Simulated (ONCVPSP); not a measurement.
## Logarithmic derivatives: einsteinium (Es), ONCV

ONCVPSP 4.0.1 input, shortened (lines: element, Z, core and valence counts, functional; n l f; lmax; l rc ep ncon nbas qcut; lloc lpopt rc5 dvloc0; l nproj debl; icmod fcfact rcfact), PBE, fully relativistic:

```
  Es 99.00   13    5        4      upf
    1    0    2.00
    2    0    2.00
    2    1    6.00
    3    0    2.00
    3    1    6.00
    3    2   10.00
    4    0    2.00
    4    1    6.00
    4    2   10.00
    4    3   14.00
    5    0    2.00
    5    1    6.00
    5    2   10.00
    5    3   11.00
    6    0    2.00
    6    1    6.00
    7    0    1.75
    7    1    0.25
    3
    0    2.20    0.00    3    6    6.90
    1    2.45    0.00    4    8    5.30
    2    2.10    0.03    4    7    4.70
    3    1.05    0.00    4    8   12.00
    4    5    0.70    6.00
    0    2    0.70
    1    2    3.00
    2    1    2.60
    3    1    1.90
    3    4.00    1.30
```

Open shells are filled in proportion to 2j + 1.

In the d channel the program set the typed energies aside and used 0.050 Ha (j = l + 1/2; the other j can differ).

The phase is arctan(r·R′/R) of the radial function R(r), unwrapped; energies in Ha, scanned from -4 to 5 Ha. A pole is an energy at which the radial function vanishes at the test radius. The pseudo phase is shifted by a multiple of π to meet the all-electron one at the reference energy, and phase errors are pseudo minus all-electron; the curves can meet again beyond the range given. Levels narrower than the energy grid can be missing from the lists of poles.

```json
{"channel": "s", "radius (bohr)": "2.23", "reference energy (Ha)": "-0.16", "poles, all-electron": "-1.98, 3.48", "poles, pseudo": "-1.98, 3.55", "unbroken range about the reference energy with phases within 0.05 rad": "below 0.9", "phase error 1 Ha above the reference energy (rad)": "-0.035"}
{"channel": "p3/2", "radius (bohr)": "2.49", "reference energy (Ha)": "-0.04", "poles, all-electron": "-0.49, 3.88", "poles, pseudo": "-0.49, 3.41", "unbroken range about the reference energy with phases within 0.05 rad": "below 3.5", "phase error 1 Ha above the reference energy (rad)": "-0.005"}
{"channel": "p1/2", "radius (bohr)": "2.49", "reference energy (Ha)": "-0.06", "poles, all-electron": "-1.17, 2.99", "poles, pseudo": "-1.17, 2.87", "unbroken range about the reference energy with phases within 0.05 rad": "below 3.8", "phase error 1 Ha above the reference energy (rad)": "-0.003"}
{"channel": "d5/2", "radius (bohr)": "2.13", "reference energy (Ha)": "0.05", "poles, all-electron": "1.82", "poles, pseudo": "1.67", "unbroken range about the reference energy with phases within 0.05 rad": "below 2.2", "phase error 1 Ha above the reference energy (rad)": "-0.009"}
{"channel": "d3/2", "radius (bohr)": "2.13", "reference energy (Ha)": "0.05", "poles, all-electron": "1.62", "poles, pseudo": "1.53", "unbroken range about the reference energy with phases within 0.05 rad": "below 2.3", "phase error 1 Ha above the reference energy (rad)": "-0.008"}
{"channel": "f7/2", "radius (bohr)": "1.06", "reference energy (Ha)": "-0.15", "poles, all-electron": "3.98", "poles, pseudo": "3.96", "unbroken range about the reference energy with phases within 0.05 rad": "the whole range", "phase error 1 Ha above the reference energy (rad)": "+0.000"}
{"channel": "f5/2", "radius (bohr)": "1.06", "reference energy (Ha)": "-0.22", "poles, all-electron": "3.73", "poles, pseudo": "3.73", "unbroken range about the reference energy with phases within 0.05 rad": "the whole range", "phase error 1 Ha above the reference energy (rad)": "+0.000"}
```

Note: ghosts flagged at negative energy: s at -841.6 eV, p3/2 at -461.9 eV, d5/2 at -224.4 eV, p1/2 at -368.6 eV, d3/2 at -210.6 eV; GHOST(+) flagged for s at 26.8 eV, p3/2 at 113.2 eV. A true bound ghost makes a file unfit for plane-wave use.

Phases in the s channel:

```
E (Ha)  all-electron  pseudo
 -3.98         1.335   1.335
 -3.50         1.297   1.297
 -3.02         1.221   1.221
 -2.54         0.882   0.882
 -2.06        -1.495  -1.495
 -1.58        -1.744  -1.744
 -1.10        -1.862  -1.862
 -0.62        -2.009  -2.009
 -0.14        -2.312  -2.312
  0.34        -3.135  -3.139
  0.82        -4.040  -4.071
  1.30        -4.376  -4.358
  1.78        -4.519  -4.511
  2.26        -4.599  -4.593
  2.74        -4.652  -4.647
  3.22        -4.693  -4.688
  3.70        -4.728  -4.723
  4.18        -4.763  -4.755
  4.66        -4.800  -4.791
```

Timing: the ONCVPSP run behind this needed 6.8 s on one thread (processor not recorded).
